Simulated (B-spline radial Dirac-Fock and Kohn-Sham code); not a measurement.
## Total and shell-resolved photoionisation of Li²⁺

System: lithium as Li²⁺, configuration 1s1.

Input of the calculation (task.json; shells as n, l, electrons):

```json
{"items": [{
  "Z": 3,
  "q": 2,
  "cfg": [[1, 0, 1]],
  "A": 7,
  "rrms": 2.444,
  "do": ["binding", "quiet", "photo", "scan"],
  "hv": [55.1, 55.6, 63.4, 118.0, 151.0, 369.0, 592.0, 904.0, 1020.0, 1690.0, 2640.0, 3180.0, 4060.0, 6470.0, 8500.0, 12300.0, 12700.0, 19700.0, 34700.0, 36100.0, 55500.0, 90200.0, 109000.0, 123000.0]
}]}
```

Command: `python xray_run.py task.json out`

Method: relativistic photoionisation of the one electron in the potential of the finite nucleus, all multipoles. Computed with a radial B-spline solver.

Computed thresholds (eV): K 122.5.

```csv
photon energy (eV),total (b),K (%)
151,398200,100.0
369,31630,100.0
592,7730,100.0
904,2122,100.0
1020,1459,100.0
1690,298.6,100.0
2640,71.56,100.0
3180,39.17,100.0
4060,17.66,100.0
6470,3.809,100.0
8500,1.539,100.0
12300,0.4473,100.0
12700,0.4017,100.0
19700,0.09159,100.0
34700,0.01346,100.0
36100,0.01177,100.0
55500,0.002732,100.0
90200,0.0005273,100.0
109000,0.0002787,100.0
123000,0.0001859,100.0
```

Question: With what power of the photon energy does the total fall between 109000 and 123000 eV?

Answer: As E^-3.35. The non-relativistic Born limit for an s electron far above threshold is E^-3.5; near threshold and at relativistic energies the fall is slower.

Run: 0.67 s of CPU time on 1 thread of Intel(R) Xeon(R) 6975P-C (shared host), peak memory 0.26 GiB.
